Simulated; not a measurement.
Two members of one family (Same ligands, another metal), computed with an electronic-structure code in the gas phase; def2 core potentials for Ru, no spin–orbit coupling. The two geometries come from different levels. HOMO and LUMO are taken over both spins. Binding counts from free atoms in the multiplicity of their measured ground term, without zero-point energy. The spins of the ions were chosen, not always searched. Names give formal oxidation states. A dash marks a value that wasn't run or was left out as unsound. The structures are stationary points that may keep the symmetry of their start. Remarks come from the PBE and PBE0 runs and from stability tests at other levels; not every state was tested. HOMO above LUMO (over both spins in singlets and doublets, within one spin in higher multiplets; at PBE or PBE0), or a gap under 0.15 eV within one spin, warns that the state may not be the lowest or that an electron is smeared out.

First: Ru(fmdH)3 (doublet, charge 0, PBE0-D4/def2-SVP geometry; oxidised ion triplet).

```xyz
19

Ru   -0.0001   -0.0005    0.0010
N     1.9612   -0.0465    0.6664
C     1.6200   -0.4290    1.8785
N     0.3132   -0.5567    1.9716
H     2.9233   -0.0927    0.3567
H     2.3306   -0.6156    2.7032
H    -0.1393   -0.6433    2.8720
N     0.1377    0.2182   -2.0554
C     0.3737   -1.0610   -2.2512
N     0.3863   -1.7095   -1.1055
H    -0.1069    0.8272   -2.8247
H     0.5380   -1.5272   -3.2397
H     0.7498   -2.6513   -1.0435
N    -0.7531    1.8060    0.6802
C    -1.9937    1.4899    0.3720
N    -2.0463    0.2864   -0.1565
H    -0.5494    2.5981    1.2747
H    -2.8686    2.1453    0.5346
H    -2.8764   -0.0377   -0.6344
```

| level | HOMO (eV) | LUMO (eV) | gap (eV) | vertical IE (eV) | binding per atom (eV) |
| --- | --- | --- | --- | --- | --- |
| PBE-D4/def2-SVP | -3.50 | -2.45 | 1.05 | – | 4.36 |
| PBE-D4/def2-TZVP | -3.72 | -2.73 | 0.99 | 6.48 | 4.31 |
| r2SCAN-D4/def2-TZVP | -3.88 | -2.43 | 1.46 | 6.46 | 4.10 |
| PBE0-D4/def2-SVP | -5.05 | -1.14 | 3.91 | – | 4.16 |
| PBE0-D4/def2-TZVP | -5.23 | -1.38 | 3.85 | 6.73 | 4.12 |

Metal–donor distances: 6 × N 2.07 Å. Remarks: no other spin run, gap within one spin near zero at PBE or PBE0 (+1 triplet).

Second: Ti(fmdH)3 (doublet, charge 0, r2SCAN-D4/def2-SVP geometry; oxidised ion singlet).

```xyz
19

Ti    0.161    0.154   -0.047
N    -0.653   -1.783   -0.387
C    -1.627   -1.565    0.482
N    -1.586   -0.369    1.051
H    -0.629   -2.692   -0.835
H    -2.410   -2.315    0.713
H    -2.324   -0.145    1.708
N     1.301    0.261   -1.783
C     0.234    0.654   -2.480
N    -0.801    1.036   -1.759
H     2.095   -0.073   -2.318
H     0.208    0.610   -3.590
H    -1.664    1.183   -2.273
N     1.514   -0.351    1.550
C     1.356    0.874    2.010
N     0.769    1.727    1.170
H     1.810   -1.042    2.233
H     1.642    1.169    3.041
H     0.605    2.667    1.516
```

Task: What does the change do? Estimate second minus first.

Result: 
```tsv
level	Δ HOMO (eV)	Δ LUMO (eV)	Δ gap (eV)	Δ vertical IE (eV)	Δ binding per atom (eV)
PBE-D4/def2-SVP	1.22	0.73	-0.49	–	0.14
PBE-D4/def2-TZVP	1.21	0.76	-0.45	-1.04	–
r2SCAN-D4/def2-TZVP	1.02	0.66	-0.36	–	–
PBE0-D4/def2-SVP	0.70	0.69	-0.01	–	0.16
PBE0-D4/def2-TZVP	0.77	0.76	-0.02	-0.73	0.15
```

Metal–donor distances: 6 × N 2.08 to 2.15 Å.

Wall-clock times with 19 atoms in the input: PBE-D4/def2-SVP single point (2 runs), 7 s each; PBE0-D4/def2-SVP single point (2 runs), 11 to 12 s each; PBE-D4/def2-TZVP single point (5 runs), 6.5 to 35 s each; r2SCAN-D4/def2-TZVP single point (4 runs), 13 to 79 s each; PBE0-D4/def2-TZVP single point (5 runs), 12 s to 2.4 min each; PBE0-D4/def2-SVP relaxation, 59 s; r2SCAN-D4/def2-SVP relaxation, 81 s. They ran on 4 threads of Arm Neoverse V1 or Arm Neoverse V2. Launch command: `dft run in.yaml --threads 4 --pin off --events-out ev --progress --plain --max-ram 6963MiB`. The times give a sense of scale, and aren't a controlled comparison. The hosts were shared with other jobs. The program was a development build.
